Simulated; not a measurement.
Input (PBE0/def2-TZVPD):

Input:
```yaml
crystal:
  periodic: [false, false, false]
  atoms:
    - {symbol: O, position_ang: [0.01915060, -0.02033157, -1.25607661]}
    - {symbol: N, position_ang: [-0.00000000, 0.00000000, -0.00000000]}
    - {symbol: O, position_ang: [1.04214260, 0.28880183, 0.63956302]}
    - {symbol: O, position_ang: [-1.06129321, -0.26847027, 0.61651359]}
basis:
  gaussian:
    orbitals: def2-TZVPD
hamiltonian:
  xc: {name: PBE0}
total_charge: -1
output: {forces: true}
```

Output:

```
Functional definition: PBE0
integrals: 0.05 GiB planned
731 factors; their error is unknown
mean field: 0.56 GiB planned
mean field evaluation 1: about -7618.8629 eV, gradient 5.9e1 eV
mean field evaluation 2: about -7606.7782 eV, gradient 1.1e2 eV
mean field evaluation 4: about -7624.5998 eV, gradient 1.1e0 eV
mean field evaluation 8: about -7624.6369 eV, gradient 2.7e-2 eV
mean field evaluation 16: about -7624.6369 eV, gradient 2.3e-5 eV
mean field -7624.63687761 eV, -280.2002370878 hartree, gradient 2.3e-5 eV, S^2 0.000000; 0 other end points of the search recorded, 0 dependent functions left out
the calculation of the forces begins
reference -7624.63691303 eV, -280.2002383893 hartree; 16, 16 occupied and 141, 141 virtual orbitals, 731 factors
Total energy: -7624.63691303 eV, -280.2002383893 hartree
Atom 0 at     0.019151    -0.020332    -1.256077 Å, force    -0.010540     0.011190     0.691328 eV/Å
Atom 1 at    -0.000000     0.000000    -0.000000 Å, force     0.000000    -0.000000    -0.000026 eV/Å
Atom 2 at     1.042143     0.288802     0.639563 Å, force    -0.573566    -0.158948    -0.351994 eV/Å
Atom 3 at    -1.061293    -0.268470     0.616514 Å, force     0.584105     0.147758    -0.339308 eV/Å
Dipole moment:     0.000000    -0.000000    -0.000000 e Å
```

It need not be the lowest isomer of its formula. Whether it binds its extra electron was not tested at this geometry.
